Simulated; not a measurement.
Values are calculated unless marked as measured or tabulated.
All-electron atom: the samarium ion Sm4+ in [Xe] 4f4 (the NIST ground configuration). Code: a radial shooting solver on a logarithmic mesh with Libxc functionals. Model: scalar-relativistic Kohn-Sham, AM05, spin-polarised, spherical densities, point nucleus; open shells are filled with parallel spins first (spin-orbit coupling, left out, can overturn this in heavy ions).

Radial electron density D(r) = 4 pi r^2 rho(r):

```
   r/bohr * D(r) (the largest magnitude, 107, reaches the edge; | marks zero)
 0.002527 |       *
 0.003371 |           *
 0.004496 |                *
 0.005948 |                       *
 0.007934 |                              *
  0.01058 |                                     *
    0.014 |                                         *
  0.01867 |                                        *
  0.02471 |                                     *
  0.03295 |                                    *
  0.04395 |                                           *
  0.05816 |                                                    *
  0.07757 |                                                      *
   0.1035 |                                             *
   0.1369 |                                         *
   0.1826 |                                               *
   0.2416 |                                          *
   0.3222 |                       *
   0.4297 |                   *
   0.5686 |                      *
   0.7583 |              *
    1.003 |      *
    1.338 |    *
    1.785 |  *
    2.362 |*
     3.15 *
    4.201 *
```

D(r) has 4 maxima, at r = 0.0158, 0.0705, 0.196, 0.538 bohr, and minima at 0.0302, 0.129, 0.390 bohr, inside which lie 1.94, 11.18, 29.20 electrons.

Run time: the calculation behind this took 0.39 s of wall time on one thread of Arm Neoverse N1. The host was shared with other jobs, which can slow a run.
